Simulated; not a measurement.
C2H2FGaO2 (`OC1=[CH][Ga]([F])[O]1`) at its PBE0-D4/def2-TZVP geometry, where that method's forces vanish. Charge 0, multiplicity 1.

```xyz
8

O    -0.8383    0.9429   -1.4926
C    -0.2661    0.2871   -0.4947
C    -0.1297    0.7422    0.7959
Ga    0.7156   -0.8847    1.1367
F     1.5289   -2.2217    1.8583
O     0.2183   -0.9139   -0.7624
H    -0.7847    0.3747   -2.2720
H    -0.4441    1.6734    1.2308
```

(1) What forces (eV/Å) does ωB97M-V/def2-TZVPP give on these atoms? (Estimate.)

Results:

(1) The program gave:
```
O1  -0.078  0.043 -0.216
C2  -0.024  0.165  0.194
C3   0.003  0.024  0.053
Ga4 -0.022  0.048 -0.001
F5   0.038 -0.065  0.030
O6   0.074 -0.177 -0.029
H7  -0.008  0.041  0.042
H8   0.017 -0.079 -0.072
```

Wall time of a run on this molecule: PBE0-D4/def2-TZVP vibrational analysis, 2 min. It ran on 4 threads of Arm Neoverse V2. Shared host; development build.
